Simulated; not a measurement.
A set of 12 reactions (redistribution), with CCSD(T)/CBS values in kJ/mol:

```csv
reaction,ΔE
`CN[SiH](C)S` + `N[AsH]O` → `C[SiH](O)S` + `CN[AsH]N`,-23.2
`CS[SiH2][SeH]` + `[F][AlH][O][SiH3]` → `CS[SiH2]O[SiH3]` + `[F][AlH][SeH]`,-9.7
`B[S][GeH3]` + `CO[SiH]([SiH3])Cl` → `BO[SiH]([SiH3])Cl` + `C[S][GeH3]`,-76.4
`B[SiH2]OCC` + H₂Se → `CCO[SiH3]` + `B[SeH]`,-121.6
`CN[SiH2]N` + `C=N[SiH2]N` → `C=N[SiH2]NC` + `N[SiH2]N`,-2.0
`[CH3][Mo](=[O])(=[O])[OH]` + `CB(C)F` → `[CH3][Mo]([CH3])(=[O])=[O]` + `CB(O)F`,-21.6
`B[SiH](F)[SiH2]N` + `[SiH3][SiH2]OBCl` → `N[SiH2]O[SiH2][SiH3]` + `B[SiH](F)BCl`,18.4
`B[SiH2]OCC` + `CBCS` → `B[SiH2]CS` + `CBOCC`,-36.1
`CN[SiH2]N` + `[NH2][Sc]([O][SiH3])[O][SiH3]` → `CN[SiH](N)[SiH3]` + `[NH2][Sc]([OH])[O][SiH3]`,120.4
`S=CCB1C[SiH2]1` + `C/N=C\[SiH3]` → `C/N=C\B1C[SiH2]1` + `[SiH3]CC=S`,-12.9
`O[Si]([SiH3])(Cl)Cl` + `C[Si](N)(N)[SiH3]` → `C[Si]([SiH3])(Cl)Cl` + `N[Si](N)(O)[SiH3]`,-17.0
`CB(C)[SiH2]Cl` + `CNB(F)F` → `CNB(F)[SiH2]Cl` + `CB(C)F`,-21.1
```

Isolated molecules relaxed with PBE0-D4/def2-TZVP; ΔE leaves out vibrations. CCSD(T)/CBS adds triple-zeta CCSD(T) − MP2 to the extrapolated MP2 energy (def2 sets, frozen cores). This one scheme is used for every species. Double bonds are as drawn, so ΔE can hold a change between cis and trans. DFT in def2-TZVPP. def2 core potentials past Kr. For As, Ge, Mo, Sc, Se outer-core shells are correlated without core-valence functions, which leaves a few kJ/mol of doubt a bond. Scalar relativity is left out up to krypton. One conformer a species, not always the lowest. Close contacts that the SMILES don't draw, and that count in the energies: S···B 2.15 Å in `CBCS`.

(1) Give the mean, mean absolute and largest difference (level minus CCSD(T)/CBS, kJ/mol) for: PBE-D4, PBE0-D4, ωB97X-V, ωB97M-V, B2PLYP, PBE, r2SCAN, HF/def2-TZVPP, MP2/def2-TZVPP, SCS-MP2/def2-TZVPP, HF/def2-QZVPP, MP2/def2-QZVPP, SCS-MP2/def2-QZVPP, MP2/CBS(def2). (An estimate is asked.)

The largest T1 diagnostic in the set is 0.025, for `[CH3][Mo]([CH3])(=[O])=[O]` (customary mark 0.02).

CCSD(T)/CBS is a level of theory with its own doubt, and the functionals carry their triple-zeta basis error, so these figures describe this set and don't rank the functionals.

## Answers

(1) Computed: 
| level | mean | mean absolute | largest |
| --- | --- | --- | --- |
| PBE-D4 | 1.4 | 7.4 | -30.6 |
| PBE0-D4 | 1.1 | 4.8 | -20.4 |
| ωB97X-V | 1.5 | 3.3 | 9.1 |
| ωB97M-V | 0.9 | 1.5 | 3.9 |
| B2PLYP | 0.8 | 2.3 | 5.0 |
| PBE | 1.6 | 7.3 | -27.5 |
| r2SCAN | 1.6 | 3.5 | -8.1 |
| HF/def2-TZVPP | 0.9 | 7.2 | 30.3 |
| MP2/def2-TZVPP | -0.1 | 2.8 | -9.0 |
| SCS-MP2/def2-TZVPP | 0.4 | 2.1 | 12.0 |
| HF/def2-QZVPP | 1.1 | 7.6 | 33.2 |
| MP2/def2-QZVPP | -0.1 | 3.0 | -8.9 |
| SCS-MP2/def2-QZVPP | 0.4 | 2.4 | 12.9 |
| MP2/CBS(def2) | -0.2 | 3.0 | -9.1 |

Wall times of runs on species here (3 to 15 atoms): PBE-D4/def2-TZVPP single point (45 runs), 0.8 to 9.5 s each on 2 to 4 threads, plus one NVIDIA H100 GPU for 7 of the runs; B97M-V/def2-TZVPP single point (31 runs), 2.3 to 18 s each on 2 to 4 threads, plus one NVIDIA H100 GPU for 2 of the runs; MP2/def2-QZVPP single point (41 runs), 3.1 to 46 s each on 2 to 4 threads, plus one NVIDIA H100 GPU for 7 of the runs; PBE0-D4/def2-TZVP vibrational analysis (31 runs), 4.5 s to 5 min each on 2 to 4 threads, plus one NVIDIA H100 GPU for 2 of the runs. They ran on various AMD EPYC, Arm Neoverse and Intel Xeon processors (where recorded). Some hosts and some GPUs were shared with other jobs. The program was a development build.
